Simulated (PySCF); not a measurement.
H7B3N3 (SMILES B1NB[NH2+]BN1), charge +1, singlet, geometry from GFN2-xTB.

Here is a job for PySCF.
```python
from pyscf import gto, scf

mol = gto.M(
    atom='''
B     0.86251219   -1.19327684    0.20470020
N     1.39506126    0.13710217    0.26582380
B     0.66986180    1.29721651    0.08876115
N    -0.82466883    1.14092094   -0.19571883
B    -1.41304089   -0.26903579   -0.26514000
N    -0.54097915   -1.31871608   -0.06312431
H     1.53770716   -2.12740221    0.36494437
H     2.38574493    0.21228932    0.45529505
H     1.11296446    2.37378670    0.14057704
H    -1.03809559    1.62294398   -1.07286357
H    -1.34412975    1.67284054    0.50748952
H    -2.55236918   -0.38238491   -0.48219127
H    -0.90438046   -2.26174200   -0.10372250
''',
    basis='sto-3g',
    charge=1,
    verbose=4,
)

mf = scf.RHF(mol)
mf.kernel()
mf.analyze()
```

Problem. Give the nuclear repulsion energy at the level HF/STO-3G (PySCF).

Solution. 206.9976 Eh

Problem. What is the computed number of basis functions (HF/STO-3G)?

Solution. 37

Problem. What HOMO energy does HF/STO-3G give?

Solution. -15.50 eV

Problem. What is the computed HOMO-LUMO gap (HF/STO-3G)?

Solution. 16.18 eV

Problem. What total energy does HF/STO-3G give?

Solution. -238.5451 Eh
